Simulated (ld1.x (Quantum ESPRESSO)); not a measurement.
PBE TM dataset for Po, non-relativistic all-electron reference.

Input for ld1.x (Quantum ESPRESSO) 7.5:

```
&input
   title='Po', zed=84., rel=0, dft='PBE', iswitch=3,
   config='[Xe] 4f14 5d10 5f-2 6s2 6p4',
   nld=4, rlderiv=1.85, eminld=-5.0, emaxld=5.0, deld=0.02
 /
 &inputp
   pseudotype=2, tm=.true., lloc=0,
   nlcc=.false.,
   file_pseudopw='Po.UPF', file_wfcaegen='ae.wfc', file_wfcncgen='nc.wfc', file_beta='beta', file_chi='chi'
 /
4
6P  2  1   4.00   0.00  1.70  1.70  0.0
5D  3  2  10.00   0.00  1.40  1.40  0.0
5F  4  3  -2.00  -0.15  1.60  1.60  0.0
6S  1  0   2.00   0.00  1.60  1.60  0.0
 &test
   configts(1)='5d10 6s2 6p4'
 /
```

Command:

```bash
ld1.x < Po.in > Po.out
```

Resulting log (shortened: banner, matrices, multipoles, cross overlaps and the repeated all-electron block are left out):

```
Program LD1 v.7.5
     --------------------------- All-electron run ----------------------------

     Po

     atomic number is 84.00
     dft =PBE   lsd =0 sic =0 latt =0  beta=0.20 tr2=1.0E-14
     Exchange-correlation= PBE
                           (   1   4   3   4   0   0   0)
     mesh =1283 r(mesh) =  98.90732 a.u. xmin = -7.00 dx = 0.01250
     1 Ry =  13.60569312 eV

     n l     nl                  e(Ry)          e(Ha)          e(eV)
     1 0     1S 1( 2.00)     -6105.9914     -3052.9957    -83076.2452
     2 0     2S 1( 2.00)     -1035.0773      -517.5386    -14082.9438
     2 1     2P 1( 6.00)      -997.7737      -498.8869    -13575.4028
     3 0     3S 1( 2.00)      -249.6835      -124.8417     -3397.1165
     3 1     3P 1( 6.00)      -231.8323      -115.9162     -3154.2396
     4 0     4S 1( 2.00)       -56.9372       -28.4686      -774.6696
     4 1     4P 1( 6.00)       -49.0155       -24.5078      -666.8900
     3 2     3D 1(10.00)      -198.5095       -99.2548     -2700.8596
     5 0     5S 1( 2.00)       -10.0589        -5.0295      -136.8583
     5 1     5P 1( 6.00)        -7.3106        -3.6553       -99.4661
     4 2     4D 1(10.00)       -34.3577       -17.1789      -467.4608
     4 3     4F 1(14.00)       -14.3880        -7.1940      -195.7585
     5 2     5D 1(10.00)        -2.7673        -1.3837       -37.6515
     6 0     6S 1( 2.00)        -0.9697        -0.4849       -13.1938
     6 1     6P 1( 4.00)        -0.4242        -0.2121        -5.7716

     final scf error:  2.3E-15 reached in  38 iterations

     Etot =  -41360.475481 Ry,  -20680.237740 Ha, -562737.936814 eV

     Ekin =   41351.109932 Ry,   20675.554966 Ha,  562610.512024 eV
     Encl =  -98360.429968 Ry,  -49180.214984 Ha,-1338261.825584 eV
     Eh   =   16402.702644 Ry,    8201.351322 Ha,  223170.138563 eV
     Exc  =    -753.858089 Ry,    -376.929044 Ha,  -10256.761817 eV

     normalization and overlap integrals

     s(1S/1S) =  1.000000  <r> =   0.0180  <r2> =    0.0004  r(max) =   0.0119
     s(2S/2S) =  1.000000  <r> =   0.0757  <r2> =    0.0067  r(max) =   0.0652
     s(2P/2P) =  1.000000  <r> =   0.0639  <r2> =    0.0049  r(max) =   0.0501
     s(3S/3S) =  1.000000  <r> =   0.1899  <r2> =    0.0411  r(max) =   0.1771
     s(3P/3P) =  1.000000  <r> =   0.1806  <r2> =    0.0377  r(max) =   0.1664
     s(4S/4S) =  1.000000  <r> =   0.4131  <r2> =    0.1920  r(max) =   0.3893
     s(4P/4P) =  1.000000  <r> =   0.4149  <r2> =    0.1951  r(max) =   0.3893
     s(3D/3D) =  1.000000  <r> =   0.1572  <r2> =    0.0288  r(max) =   0.1296
     s(5S/5S) =  1.000000  <r> =   0.9024  <r2> =    0.9106  r(max) =   0.8346
     s(5P/5P) =  1.000000  <r> =   0.9606  <r2> =    1.0378  r(max) =   0.8774
     s(4D/4D) =  1.000000  <r> =   0.4171  <r2> =    0.2002  r(max) =   0.3797
     s(4F/4F) =  1.000000  <r> =   0.4203  <r2> =    0.2094  r(max) =   0.3309
     s(5D/5D) =  1.000000  <r> =   1.1556  <r2> =    1.5340  r(max) =   0.9942
     s(6S/6S) =  1.000000  <r> =   2.3255  <r2> =    6.1048  r(max) =   2.0273
     s(6P/6P) =  1.000000  <r> =   2.8765  <r2> =    9.5078  r(max) =   2.3850

     ------------------------ End of All-electron run ------------------------

     --------------------- Generating NC pseudopotential ---------------------

      Generating local pot.: lloc=0, matching radius rcloc =   1.6000

      Wfc   6P  rcut= 1.681  Using Troullier-Martins method

      Wfc   5D  rcut= 1.411  Using Troullier-Martins method

      Wfc   5F  rcut= 1.599  Using Troullier-Martins method

     ------------------- End of pseudopotential generation -------------------

     Computing logarithmic derivative in   1.84587
     Computing logarithmic derivative in   1.84587
     Computing the partial wave expansion
       no projector for channel:   0
     R is outside the sphere for l=    1 j= 0.00
     R is outside the sphere for l=    2 j= 0.00
     R is outside the sphere for l=    3 j= 0.00

     ---------------------- Testing the pseudopotential ----------------------

     Po

     atomic number is 84.00   valence charge is 16.00
     dft =PBE   lsd =0 sic =0 latt =0  beta=0.20 tr2=1.0E-14
     mesh =1283 r(mesh) =  98.90732 xmin = -7.00 dx = 0.01250

     n l     nl             e AE (Ry)        e PS (Ry)    De AE-PS (Ry)
     3 2     5D   1(10.00)       -2.76734       -2.76734        0.00000
     1 0     6S   1( 2.00)       -0.96972       -0.96972       -0.00000
     2 1     6P   1( 4.00)       -0.42421       -0.42421       -0.00000

     eps = 9.8E-15  iter = 33

     Etot =  -41360.475481 Ry,  -20680.237740 Ha, -562737.936814 eV
     Etotps =  -165.971700 Ry,     -82.985850 Ha,   -2258.160024 eV

     Ekin =      91.280724 Ry,      45.640362 Ha,    1241.937523 eV
     Encl =    -244.599629 Ry,    -122.299814 Ha,   -3327.947487 eV
     Ehrt =     139.891073 Ry,      69.945536 Ha,    1903.315009 eV
     Ecxc =     -17.406686 Ry,      -8.703343 Ha,    -236.830023 eV
     Epseu=    -135.137183 Ry,     -67.568592 Ha,   -1838.635045 eV

     ---------------------- End of pseudopotential test ----------------------
```

Note: ghost state, extra bound levels that the all-electron valence spectrum of the same l lacks: p at -99.9 eV. A true bound ghost makes a file unfit for plane-wave use.

Generation and configuration tests took about 2.9 s on one core of a shared server CPU.
